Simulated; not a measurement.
Born–Oppenheimer molecular dynamics of CH3AlFO (7 atoms, charge -1, multiplicity 1). It goes on from the last frame of an earlier run, with new velocities.

The calculation used UKS r2SCAN/6-31G.

* ensemble: NVT, Nosé–Hoover chain
* time step: 0.5 fs
* steps asked: 150
* set temperature: 3000 K
* thermostat: time constant 100 fs, chain length 3
* seed: 72036

First frame:

```xyz
7
Properties=species:S:1:pos:R:3
C -0.231 0.889 -0.203
Al 0.384 -0.965 0.342
O 1.636 -1.328 1.353
F -0.615 -2.167 -0.415
H -1.048 0.674 -0.958
H -0.710 1.488 0.599
H 0.740 1.433 -0.508
```

(1) What does the run give?

(2) What happens to the structure?

(3) How do temperature and energy run in time?

Results:

(1) The run went to its last step.

```
steps done                                               : 150
time covered                                             : 75 fs
mean temperature over the second half                    : 1862 K
spread of the potential energy over the second half      : 27.9 meV per atom
mean potential energy of the second half above the start : 128.2 meV per atom
```

The conserved energy stayed within 0.83 meV per atom of its start (net change 0.078 meV per atom), so the integration is sound. The mean temperature of the second half is 38 % below the set value. A run of 0.075 ps of so small a system gives no equilibrium averages. Limits of this set-up: no polarisation functions, an anion without diffuse functions.

(2) The same pairs are bonded in the first frame and the last. Pairs count as bonded within 1.25 times the sum of covalent radii (0.12 Å more for H–H). The details hang on the random start.

(3) 
```
time (fs)  T (K)  potential energy less start (eV)  conserved less start (meV/atom)
        0   3000                             0.000                             0.00
      2.5   2360                             0.416                             0.38
        5   1895                             0.717                             0.28
      7.5   1619                             0.897                             0.43
       10   1627                             0.891                             0.22
     12.5   1475                             0.992                             0.27
       15   1309                             1.101                             0.20
     17.5   1055                             1.270                             0.55
       20   1732                             0.833                             0.09
     22.5   2155                             0.565                             0.06
       25   1964                             0.698                             0.38
     27.5   2070                             0.634                            -0.05
       30   1597                             0.951                             0.66
     32.5   2047                             0.661                            -0.20
       35   1685                             0.907                             0.24
     37.5   1394                             1.103                             0.33
       40   1481                             1.052                            -0.06
     42.5   1206                             1.243                             0.73
       45   2115                             0.661                            -0.06
     47.5   2245                             0.594                             0.23
       50   1962                             0.791                             0.13
     52.5   1383                             1.180                             0.53
       55   1882                             0.865                            -0.07
     57.5   1888                             0.880                             0.24
       60   1715                             1.006                             0.23
     62.5   1823                             0.952                             0.13
       65   1602                             1.116                             0.75
     67.5   2309                             0.670                            -0.35
       70   2443                             0.610                             0.01
     72.5   2213                             0.787                             0.36
       75   1915                             0.999                             0.08
```

Time of the run: 13 min on 1 thread of Arm Neoverse V1, with other jobs on the host, peak memory 0.15 GiB.
